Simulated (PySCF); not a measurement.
Cartesian coordinates in Å; atom numbers follow the order of the lines, from 1:
```xyz
31

Ta    0.0042    0.0002   -0.0904
C     1.1830   -0.5972    1.9990
C    -0.1908   -0.8272    2.2553
C    -0.8577    0.4195    2.2202
C     0.1023    1.4225    1.9409
C     1.3650    0.7945    1.8079
H     1.9569   -1.3592    1.9190
H    -0.6613   -1.7987    2.3988
H    -1.9289    0.5767    2.3354
H    -0.0994    2.4853    1.8173
H     2.3027    1.2898    1.5604
O     1.7020   -0.1444   -1.0098
C     2.5856    0.6581   -1.7089
H     2.9855    0.1233   -2.5884
H     3.4438    0.9508   -1.0738
H     2.0802    1.5796   -2.0518
O    -0.0631    1.7154   -0.9939
C    -1.0210    2.6782   -1.2662
H    -0.7762    3.2097   -2.2022
H    -1.0741    3.4306   -0.4552
H    -2.0189    2.2147   -1.3676
O    -1.9045    0.0247   -0.4608
C    -2.9335   -0.8907   -0.3141
H    -2.5994   -1.9034   -0.6052
H    -3.7936   -0.6039   -0.9437
H    -3.2871   -0.9416    0.7352
O    -0.1684   -1.8825   -0.5220
C     0.6939   -2.9342   -0.7813
H     1.6179   -2.5703   -1.2674
H     0.2116   -3.6730   -1.4449
H     0.9817   -3.4579    0.1515
```

How the numbers were obtained: GIAO KT2/pcSseg-1 (def2-TZVP on Ta) shieldings, structure optimised with PBE0-D3(BJ)/def2-SVP, in PySCF 2.14 (scalar relativity only through the core potential, one computed conformer, fast rotation and ring inversion assumed for equivalent nuclei, gas phase).

δ = σ(ref) − σ, references computed at the same level: 13C and 1H vs TMS; 17O against H2O.

```csv
atoms,nucleus,count,δ (ppm)
C13/C18/C23/C28,13C,4,?
C2/C3/C4/C5/C6,13C,5,105.7
H14/H15/H16/H19/H20/H21/H24/H25/H26/H29/H30/H31,1H,12,4.12
O12/O17/O22/O27,17O,4,274.9
H7/H8/H9/H10/H11,1H,5,?
```

Task: Estimate the values marked ?.

Result: 
- C13/C18/C23/C28: 67.6 ppm, carbon bonded to O, 3 H
- H7/H8/H9/H10/H11: 6.12 ppm, hydrogen on a carbon bonded to 2 C, Ta

Ta is described by an effective core potential, so it has no shielding of its own here; spin–orbit effects on the atoms bonded to it, which can be large, are absent, and the values of these neighbours are rough. Shifts are as computed, not scaled to solution data. Of 1313 compounds with measured shifts, 239 miss one by over three times the rms of a fit or turn the order of signals round; such compounds aren't used in these exercises. Unscaled 17O shifts of doubly bonded oxygen tend to come out too high, by tens of ppm or more. Experimental scales use liquid or dissolved standards, which lie at an offset from isolated H2O (liquid H2O: subtract about 36 ppm).

The KT2/pcSseg-1 Ta:def2-TZVP NMR shielding run behind this (31 atoms in its input) needed 88 s (wall time) on 2 threads of Intel Xeon 6975P-C, with a peak memory of 2.8 GiB. The host was shared, so the time is rough.
